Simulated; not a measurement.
Bk45+, 52 electrons, occupied as [Kr] 4d10 4f6. Method: scalar-relativistic Kohn-Sham, PBEsol, spin-polarised, spherical densities, finite nucleus; open shells are filled with parallel spins first (spin-orbit coupling, left out, can overturn this in heavy ions); Fermi nuclear charge, rms radius 5.82 fm (estimated from 0.836 A^(1/3) + 0.57 fm); computed with a radial shooting solver on a logarithmic mesh with Libxc functionals.

Unscreened Slater integrals over Kohn-Sham orbitals (eV). They are taken over the spin-up orbitals. Empty in this configuration: 5s.

integral,value
"F0(4f,4f)",86.460
"F2(4f,4f)",46.258
"F4(4f,4f)",30.309
"F6(4f,4f)",22.217
"F0(4f,4d)",82.223
"F2(4f,4d)",40.960
"F4(4f,4d)",26.593
"G1(4f,4d)",41.763
"G3(4f,4d)",28.911
"G5(4f,4d)",21.273
"F0(4f,4p)",82.590
"F2(4f,4p)",41.700
"G2(4f,4p)",33.037
"G4(4f,4p)",24.274
"F0(4f,4s)",85.692
"G3(4f,4s)",30.721
"F0(4f,5s)",57.323
"G3(4f,5s)",6.1780
"F0(4d,4d)",79.946
"F2(4d,4d)",40.719
"F4(4d,4d)",27.691
"F0(4d,4p)",80.183
"F2(4d,4p)",41.050
"G1(4d,4p)",51.267
"G3(4d,4p)",32.750
"F0(4d,4s)",82.744
"G2(4d,4s)",41.174
"F0(4d,5s)",56.534
"G2(4d,5s)",6.8616
"F0(4p,4p)",80.638
"F2(4p,4p)",41.934
"F0(4p,4s)",83.178
"G1(4p,4s)",55.408
"F0(4p,5s)",56.651
"G1(4p,5s)",5.9312
"F0(4s,4s)",86.106
"F0(4s,5s)",57.452
"G0(4s,5s)",4.2573
"F0(5s,5s)",47.834

Derived for the open shells (J is the average intra-shell exchange parameter used in DFT+U). 4f: F4/F2 = 0.655, F6/F2 = 0.480, J = (286 F2 + 195 F4 + 250 F6)/6435 = 3.837 eV.

Cost: the calculation behind this took 0.28 s (wall time) on one thread (processor not recorded).
